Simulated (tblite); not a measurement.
Run record: tight-binding relaxation, `CN[Si@@H](O)N[SiH](N)N`.

Computed with GFN2-xTB geometry optimisation, gas phase (tblite 0.8.0). Start geometry: from a force field or distance geometry. The command runs a driver script over a list of jobs; the input below is this job's line of settings and its coordinates in Å.

Command:
```bash
OMP_NUM_THREADS=1 python probes_run.py task.json out
```

Input:
```
{"job": {"kind": "relax", "xc": "GFN2-xTB", "basis": "xTB"}, "charge": 0, "multiplicity": 1}
C      2.016900     0.861000    -2.345600
N      1.774300     1.027100    -0.927900
Si     1.185600    -0.172800     0.106600
O      1.782900     0.263700     1.554800
N     -0.446500     0.221100     0.076600
Si    -1.308300    -0.941000     0.877800
N     -2.426100    -1.335500    -0.294000
N     -2.321300     0.016300     1.795700
H      1.081200     0.661300    -2.883800
H      2.710900     0.051000    -2.545000
H      2.438200     1.781900    -2.753100
H      1.174500     1.828300    -0.773300
H      1.529500    -1.517100    -0.349000
H      2.459500     0.951200     1.497200
H     -0.757400     0.139500    -0.890200
H     -0.701900    -2.087300     1.574200
H     -3.134900    -0.608400    -0.215200
H     -2.914300    -2.177000     0.032800
H     -1.924600     0.099500     2.727200
H     -2.223500     0.947900     1.405700
```

Output:
```
step      E/eV     max force
  0    -749.55836    3.639
  1    -749.93045    1.867
  2    -750.08110    1.105
  3    -750.43035    1.137
  4    -750.55196    0.904
  5    -750.73806    0.867
  6    -750.88876    0.682
  7    -750.97561    0.503
  8    -751.00653    0.403
  9    -751.03824    0.467
... (148 lines left out)
158    -751.47436    0.014
159    -751.47439    0.011
160    -751.47441    0.010
161    -751.47443    0.010
162    -751.47444    0.011
163    -751.47446    0.012
164    -751.47449    0.011
165    -751.47453    0.012
166    -751.47458    0.013
167    -751.47461    0.009
```

«max force» is the largest atomic force in eV/Å.

Problem. From which step on does the largest force stay under 0.1 eV/Å, and how much energy is left to gain from there?

Solution. From step 70 (0.087 eV/Å), 29.1 meV above the end.

In short: energy lowered by 44.2 kcal/mol over 167 steps; largest atomic force 0.009 eV/Å at the end.

Problem. Where do the atoms end?

Solution. 0.643 Å rms from the input after alignment:
```
atom  x, y, z in Å
C1     2.1336    0.9821   -2.4323
N2     1.8378    1.2362   -1.0448
Si3    1.2135    0.0225    0.0090
O4     1.1135    0.6661    1.5070
N5    -0.3919   -0.5022   -0.3205
Si6   -1.5357   -1.1291    0.8356
N7    -2.9565   -1.3946   -0.1132
N8    -1.7659   -0.0885    2.1973
H9     1.2455    1.0249   -3.0750
H10    2.5647   -0.0128   -2.5178
H11    2.8600    1.7101   -2.8007
H12    1.4920    2.1757   -0.9135
H13    2.2021   -1.0588   -0.0145
H14    1.8984    1.0811    1.8529
H15   -0.5636   -0.7725   -1.2744
H16   -1.1361   -2.4220    1.3880
H17   -3.2680   -0.6451   -0.7104
H18   -3.7476   -1.7769    0.3765
H19   -0.9118    0.1527    2.6765
H20   -2.2891    0.7618    2.0459
```

On Arm Neoverse V1, one thread, no GPU (shared host), this took 1.6 s.
Labels such as C1 count atoms from 1, the log's own numbers from 0.
